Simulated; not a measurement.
Reactions of C2H5ClOSi (`C[Si]1(Cl)CO1`).

Program: an electronic-structure code. Geometries: PBE0-D4/def2-TZVP. ΔE: electronic, gas phase. CCSD(T)/CBS is the MP2 limit (def2-TZVPP, def2-QZVPP) plus CCSD(T) − MP2 in def2-TZVPP, frozen cores. This one scheme is used for every species. Functionals use def2-TZVPP. def2 core potentials past Kr. For Br, Ga, Sn outer-core shells are correlated without core-valence functions, which leaves a few kJ/mol of doubt a bond. Scalar relativity is left out up to krypton. Each species was taken in one conformer, which may not be the lowest.

| reaction | r2SCAN-D4 (eV) | CCSD/CBS(def2) (eV) | CCSD(T)/CBS(def2) (eV) |
| --- | --- | --- | --- |
| `C[Si]1(Cl)CO1` + NH₃ → `N[Si]1(Cl)CO1` + CH₄ | -0.67 | -0.68 | -0.66 |
| `C[Si]1(Cl)CO1` + `S[Si]Br` → `C[Si]1(S)CO1` + `Cl[Si]Br` | 0.17 | 0.16 | 0.16 |
| `C[Si]1(Cl)CO1` + `[NH2][Ga]([SH])[Cl]` → `C[NH][Ga]([SH])[Cl]` + `Cl[SiH]1CO1` | 1.06 | 1.02 | 1.02 |
| `C[Si]1(Cl)CO1` + `[NH2][SnH2][OH]` → `C[O][SnH2][NH2]` + `Cl[SiH]1CO1` | 1.16 | 1.14 | 1.14 |

Largest T1 diagnostic: 0.013, for `[NH2][SnH2][OH]`.

Wall-clock times of runs on species here (3 to 11 atoms): PBE0-D4/def2-TZVPP single point (12 runs), 0.25 to 14 s each; PBE0-D4/def2-TZVP vibrational analysis (9 runs), 1.7 s to 6.8 min each. They ran on 2 to 4 threads of various AMD EPYC, Arm Neoverse and Intel Xeon processors (where recorded). Some hosts were shared, and the program was a development build.
